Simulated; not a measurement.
Sg5+, 101 electrons, occupied as [Rn] 5f14 6d1. Method: scalar-relativistic Kohn-Sham, PBEsol, spin-polarised, spherical densities, finite nucleus; open shells are filled with parallel spins first (spin-orbit coupling, left out, can overturn this in heavy ions); Fermi nuclear charge, rms radius 5.97 fm (estimated from 0.836 A^(1/3) + 0.57 fm); computed with a radial shooting solver on a logarithmic mesh with Libxc functionals.

X-ray form factor f0, the Fourier transform of the density (f0(0) = 101):

sin(theta)/lambda (1/angstrom)  f0 (electrons)
0.05                                   100.252
0.1                                     98.101
0.15                                    94.805
0.2                                     90.709
0.25                                    86.169
0.3                                     81.492
0.4                                     72.560
0.5                                     64.838
0.6                                     58.437
0.8                                     48.730
1                                       41.770
1.25                                    35.373
1.5                                     30.386
2                                       22.535

The run behind this needed 0.5 s of wall time on one thread (processor not recorded).
